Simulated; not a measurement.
Computed with an electronic-structure code on PBE0-D4/def2-TZVP structures; ΔE is electronic, products minus reactants. CBS: MP2 limit from def2 TZ/QZ plus the TZ coupled-cluster correction, frozen cores. DFT in def2-TZVPP. B3LYP here is the variant with VWN-RPA as its local correlation; programs differ in this. One conformer a species, not always the lowest.

Reaction (redistribution): `NC([SiH3])[SiH2]O` + `OB[NH][AlH2]` → `OBN[SiH2]O` + `N[CH]([AlH2])[SiH3]`

`NC([SiH3])[SiH2]O`:

Cartesian coordinates in Å:
```
N -0.613 -1.518 -0.444
C -0.410 -0.296 0.354
Si -1.737 0.964 -0.084
Si 1.335 0.373 0.235
O 2.308 -0.940 0.491
H 0.138 -2.178 -0.273
H -0.590 -1.304 -1.435
H -0.594 -0.539 1.410
H -3.084 0.488 0.322
H -1.730 1.181 -1.557
H -1.448 2.260 0.589
H 1.600 1.442 1.239
H 1.587 0.931 -1.127
H 3.238 -0.863 0.279
```

`OB[NH][AlH2]`:

Cartesian coordinates in Å:
```
O -1.020 1.490 0.647
B 0.203 0.953 0.922
N 0.716 -0.202 0.256
Al -0.058 -1.179 -1.026
H -1.513 1.025 -0.037
H 0.845 1.507 1.769
H 1.635 -0.470 0.577
H 0.692 -2.429 -1.631
H -1.500 -0.695 -1.476
```

`OBN[SiH2]O`:

Cartesian coordinates in Å:
```
O -0.941 1.704 -1.254
B -1.458 0.955 -0.243
N -0.782 -0.150 0.355
Si 0.782 -0.782 0.043
O 1.774 -0.430 1.304
H -0.069 1.423 -1.547
H -2.548 1.259 0.149
H -1.300 -0.591 1.101
H 1.261 -0.138 -1.212
H 0.746 -2.257 -0.142
H 2.536 -0.994 1.445
```

`N[CH]([AlH2])[SiH3]`:

Z-matrix (Å, degrees):
```
C
Al 1 1.963
Si 1 1.878 2 106.6
N 1 1.464 2 112.1 3 118.0
H 1 1.107 2 107.4 3 -114.3
H 2 1.587 1 119.4 3 53.2
H 2 1.588 1 119.1 3 -128.2
H 3 1.492 1 110.7 2 47.7
H 3 1.489 1 110.6 2 -72.2
H 3 1.491 1 110.6 2 167.0
H 4 1.012 1 112.3 2 174.3
H 4 1.011 1 113.1 2 51.7
```

```csv
level,ΔE (kJ/mol)
B3LYP-D4,34.9
SCS-MP2/def2-QZVPP,34.4
```

(1) What does CCSD(T)/CBS give? (Estimate.)

Largest T1 diagnostic among the species: 0.012.

Results:

(1) Computed: +34.1 kJ/mol. The listed levels differ from it by 0.8, 0.3 kJ/mol.

In def2-TZVPP, CCSD(T) changes the Hartree–Fock value by +6.2 kJ/mol (the triples alone add +1.1 kJ/mol) and MP2 changes it by +6.4 kJ/mol.

CCSD(T)/CBS has its own doubt, a few kJ/mol and more with outer-core shells, so smaller differences from it don't rank the levels.

Wall-clock times of runs on species here (9 to 14 atoms): PBE0-D4/def2-TZVPP single point (4 runs), 2.4 to 4.9 s each; B3LYP-D4/def2-TZVPP single point (4 runs), 3.6 to 8 s each; MP2/def2-QZVPP single point (4 runs), 16 to 43 s each; PBE0-D4/def2-TZVP relaxation (4 runs), 20 to 45 s each; CCSD(T)/def2-TZVPP single point (4 runs), 60 s to 18 min each; PBE0-D4/def2-TZVP vibrational analysis (2 runs), 1.7 to 1.8 min each. They ran on 2 to 4 threads of various AMD EPYC and Arm Neoverse processors. The hosts were shared, so the times are rough. The program was a development build.
